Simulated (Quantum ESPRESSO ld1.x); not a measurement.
Results of a calculation; reference values are marked as such.
Species: Fm91+. Configuration: [He] 2s2 2p5 (the NIST ground configuration). Level of theory: Dirac Kohn-Sham, BLYP, spin-unpolarised, spherical densities, point nucleus; open shells fill j = l - 1/2 first (ld1.x of Quantum ESPRESSO 7.5).

Unscreened Slater integrals over Kohn-Sham orbitals (cm^-1). Large and small components are both included. Empty in this configuration: 3p1/2, 3p3/2, 3s1/2.

\begin{tabular}{lr}
integral & value \\ \hline
F0(3p3/2,3p3/2) & 1549700 \\
F2(3p3/2,3p3/2) & 757050 \\
F0(3p3/2,3p1/2) & 1654400 \\
G2(3p3/2,3p1/2) & 730200 \\
F0(3p3/2,3s1/2) & 1594500 \\
G1(3p3/2,3s1/2) & 1007300 \\
F0(3p3/2,2p3/2) & 2053200 \\
F2(3p3/2,2p3/2) & 558290 \\
G0(3p3/2,2p3/2) & 227940 \\
G2(3p3/2,2p3/2) & 249750 \\
F0(3p3/2,2p1/2) & 2157700 \\
G2(3p3/2,2p1/2) & 241270 \\
F0(3p1/2,3p1/2) & 1796700 \\
F0(3p1/2,3s1/2) & 1713600 \\
G1(3p1/2,3s1/2) & 1016100 \\
F0(3p1/2,2p3/2) & 2309700 \\
G2(3p1/2,2p3/2) & 267600 \\
F0(3p1/2,2p1/2) & 2459300 \\
G0(3p1/2,2p1/2) & 324110 \\
F0(3s1/2,3s1/2) & 1649800 \\
F0(3s1/2,2p3/2) & 2135800 \\
G1(3s1/2,2p3/2) & 228150 \\
F0(3s1/2,2p1/2) & 2247700 \\
G1(3s1/2,2p1/2) & 232060 \\
F0(2p3/2,2p3/2) & 4024300 \\
F2(2p3/2,2p3/2) & 1910700 \\
F0(2p3/2,2p1/2) & 4484100 \\
G2(2p3/2,2p1/2) & 1768600 \\
F0(2p1/2,2p1/2) & 5224800 \\
\end{tabular}

The calculation behind this took 1.8 s of wall time on one thread (processor not recorded).
